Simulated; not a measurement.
Consider the redistribution: `C[B]([GeH3])[AlH][F]` + `C#C[SeH]` → `C[B]([GeH3])[SeH]` + `C#[C][AlH][F]`.

Program: an electronic-structure code. Geometries: PBE0-D4/def2-TZVP. ΔE: electronic, gas phase. CCSD(T)/CBS is the MP2 limit (def2-TZVPP, def2-QZVPP) plus CCSD(T) − MP2 in def2-TZVPP, frozen cores. Functionals use def2-TZVPP. For Ge, Se outer-core shells are correlated without core-valence functions, which leaves a few kJ/mol of doubt a bond. Scalar relativity is left out up to krypton. Each species was taken in one conformer, which may not be the lowest.

```json
{"level": "r2SCAN", "ΔE (kJ/mol)": "-229.2"}
{"level": "HF/CBS(def2)", "ΔE (kJ/mol)": "-228.6"}
```

Question: What does CCSD(T)/CBS give? (An estimate is asked.)

Answer: Computed: -233.5 kJ/mol. The listed levels differ from it by 4.3, 4.9 kJ/mol.

Largest T1 diagnostic among the species: 0.013.

From PBE to PBE0 (25 % exact exchange), in def2-TZVPP and without D4, ΔE moves by −5.6 kJ/mol.

CCSD(T)/CBS has its own doubt, a few kJ/mol and more with outer-core shells, so smaller differences from it don't rank the levels.

Wall-clock times of runs on species here (5 to 12 atoms): PBE0-D4/def2-TZVPP single point (4 runs), 1.5 to 6 s each; CCSD(T)/def2-TZVPP single point (4 runs), 15 s to 6.9 min each. They ran on 2 to 4 threads of AMD EPYC 7B13 or Arm Neoverse V1 (where recorded). Some hosts were shared, so the times are rough. The program was a development build.
